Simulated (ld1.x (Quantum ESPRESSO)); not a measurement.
PBE ultrasoft dataset for tellurium (Te), scalar-relativistic all-electron reference.

* Element: tellurium
* Generator: ld1.x (Quantum ESPRESSO) 7.5
* Type: ultrasoft
* Functional: PBE
* Relativity: scalar-relativistic
* Frozen core: [Kr]
* Valence charge: 16
* Reference configuration: 4d10 5s2 5p3 (charge +1)
* Partial waves: 5s (bound): rcut 1.45, rcutus 2.00 bohr; 5s channel at 2.35 Ry: rcut 1.45, rcutus 2.00 bohr; 5p (bound): rcut 1.70, rcutus 1.95 bohr; 5p channel at 2.35 Ry: rcut 1.70, rcutus 1.95 bohr; 4d (bound): rcut 0.70, rcutus 0.95 bohr; 4d channel at -3.05 Ry: rcut 0.70, rcutus 0.95 bohr
* Local potential: all-electron potential smoothed inside 1.55 bohr (lloc = -1)
* Core correction: a·sin(br)/r model core inside 0.50 bohr
* Augmentation charge: built from norm-conserving waves at rcut, not smoothed further

All-electron outer shells of the reference configuration (PBE, scalar-relativistic, ld1.x):

| shell | level (eV) | outermost node (bohr) | outermost maximum (bohr) |
| --- | --- | --- | --- |
| 4p | -123.46 | 0.38 | 0.74 |
| 4d | -50.68 | 0.36 | 0.81 |
| 5s | -23.44 | 0.91 | 1.77 |
| 5p | -13.68 | 1.00 | 2.11 |

**Question.** Estimate the cutoffs (Ry, on a coarse ladder) from which the occupation-weighted sum of valence levels, in a spherical-Bessel basis at the reference potential, stays within 10 and 1 mRy of its value at 400 Ry.

**Answer.** 140 Ry and 230 Ry.

**Question.** What does a ghost test show?

**Answer.** Ghost state, extra bound levels that the all-electron valence spectrum of the same l lacks: s at -34.9 eV. A true bound ghost makes a file unfit for plane-wave use.

**Question.** Is the overlap operator S = 1 + Σ q|β⟩⟨β| positive definite (Bessel basis up to 400 Ry)?

**Answer.** Yes: its lowest eigenvalue is 0.33 (p channel).

**Question.** Which valence shell sets the plane-wave cutoff?

**Answer.** 4d: its level needs 140 Ry to come within 1 mRy, against 15 Ry for 5p.

**Question.** Tests: 4d10 5s2 5p4; 4d10 5s2 5p2; 4d10 5s2 5p1; 4d10 5s0 5p6; 4d10 5s1 5p4; 4d10 5s2 5p3.5; 4d10 5s2 5p0. Which has the largest error in its energy relative to the reference configuration, and how large is it?

**Answer.** 4d10 5s2 5p0, with -29 meV (all-electron minus pseudo) on +81.31 eV.

Time and hardware: the run behind this took 3.5 s on one thread (processor not recorded).
